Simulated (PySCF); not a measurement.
Cost against size for one kind of job: PySCF 2.14.0, density-fitted response routines, GIAO PBE0/pcSseg-1 NMR shielding, non-relativistic, gas phase; work: shieldings, ring-centre shieldings, charges and field gradients. Hardware: Arm Neoverse N1, one thread, on a shared host. Other jobs ran on the host; a repeat could differ by tens of per cent or more.

```tsv
species (SMILES)	atoms	electrons	basis functions	SCF cycles	wall time
Cc1cccs1	12	52	139	14	18 s
Cc1ccc[pH]1	13	52	144	14	24 s
CO[C@@H]1CCN[SiH2]1	18	64	181	13	?
CC[C@@H]1CC[C@@H]1N	20	56	184	12	51 s
CC1(C)CCCN1	20	56	184	12	44 s
B1C=CBC(C2CC2)=C1	19	62	203	14	74 s
N#C[SiH2][C@@H]1C[Si@@H]1[Se][SiH3]	17	110	226	13	95 s
CCO[SiH]1[SiH2][SiH2][SiH2][SiH2][SiH2]1	25	120	275	13	?
```

Question: Estimate the withheld figures.

Answer: `CO[C@@H]1CCN[SiH2]1`: 51 s; `CCO[SiH]1[SiH2][SiH2][SiH2][SiH2][SiH2]1`: 2.7 min.

Question: With all rows, how does the wall time grow with the number of basis functions N?

Answer: A straight line through log(time) against log(N) has slope 3.2 between N = 139 and 275, and the rows scatter about it by a factor of about 1.1 (standard error of the fit). This is a fit to these rows, whose iteration counts differ, not the method's formal scaling.

Question: Which species took longest, and how many times the shortest run?

Answer: `CCO[SiH]1[SiH2][SiH2][SiH2][SiH2][SiH2]1`, at 2.7 min: about 9 times the shortest (18 s).
